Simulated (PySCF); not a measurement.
**Unknowns**

PySCF 2.14 calculation with GFN2-xTB geometry and GIAO PBE0/pcSseg-1 shieldings; rapidly exchanging positions averaged, no solvent model, no relativistic terms, one computed conformer.

Chemical shifts δ = σref − σ; ¹H (31.72 ppm) and ¹³C (186.93 ppm) against TMS, all at this level. Splittings of carbon signals by F and P are missing where no couplings were computed. Where no couplings were computed, multiplicities follow the n + 1 count of equivalent neighbours, and m marks all less simple cases (inequivalent or close neighbours, rings, F or P nearby). Shifts are as computed. Against solution values, carbons near 30 ppm lie about +3 ppm off and those near 130 ppm about +5 ppm; carbons on Cl a further +6 ppm. Of 1309 compounds with measured shifts, 239 miss one by over three times the rms of a fit or turn the order of signals round; such compounds aren't used in these exercises. Carbons bonded to Cl come out too deshielded.

(1) C$_{4}$H$_{5}$Cl$_{2}$F. ¹H NMR (400 MHz, computed): δ 4.75 (d, 1H), 4.49 (m, 1H), 2.05 (m, 1H), 1.46 (m, 1H), 0.71 (m, 1H). ¹³C{¹H} NMR (computed): δ 88.4 (CH), 77.1 (CH), 34.8 (CH), 17.9 (CH2). Give a structure.

(2) C$_{5}$H$_{6}$F$_{4}$Si. ¹H NMR (500 MHz, computed): δ 6.60 (m, 1H), 5.28 (m, 1H), 5.17 (m, 1H), 3.29 (m, 1H), 3.27 (m, 1H), 2.46 (m, 1H). ¹³C{¹H} NMR (computed): δ 162.5 (CH), 138.8 (C), 116.0 (C), 29.5 (CH), 29.3 (CH2). What is it?

## Answers

(1) SMILES ClC([C@H]1[C@H](F)C1)Cl. Rings plus π bonds: 1 (1 ring in the answer). 4 carbon signals for 4 carbons: no two carbons are equivalent. Carbon types of the structure: 3 × CH, 1 × CH2, which accounts for all hydrogens. δC 88.4: sp3 CH bonded to 2 Cl; 2 electronegative neighbours deshield it. δC 77.1, 34.8, 17.9: three-membered-ring carbon. δH 4.75: hydrogen on an sp3 CH bonded to 2 Cl; its carbon carries Cl, hence the downfield position. δH 4.49, 2.05, 1.46, 0.71: hydrogen on a three-membered-ring carbon.

The shifts were computed for this structure.

(2) `F/C=C1\C[C@H](C(F)(F)F)[SiH2]1`. Rings plus π bonds: 2 (1 ring in the answer). 5 carbon signals for 5 carbons: no two carbons are equivalent. Carbon types of the structure: 2 × C, 2 × CH, 1 × CH2, leaving 2 H on heteroatoms. δC 162.5: alkene CH; an sp2 carbon of a C=C bond. δC 138.8: CF3 carbon; 3 electronegative neighbours deshield it. δC 116.0: fully substituted alkene carbon; the olefinic region. δH 6.60: hydrogen on an alkene CH; olefinic region.

This is the structure that produced the data.

Of two timed runs behind this (PBE0/pcSseg-1 NMR shielding; inputs of 12 to 16 atoms), the shorter needed 33 s of wall time and the longer 70 s, on one thread of Arm Neoverse N1. The hosts were shared, so the times are rough.
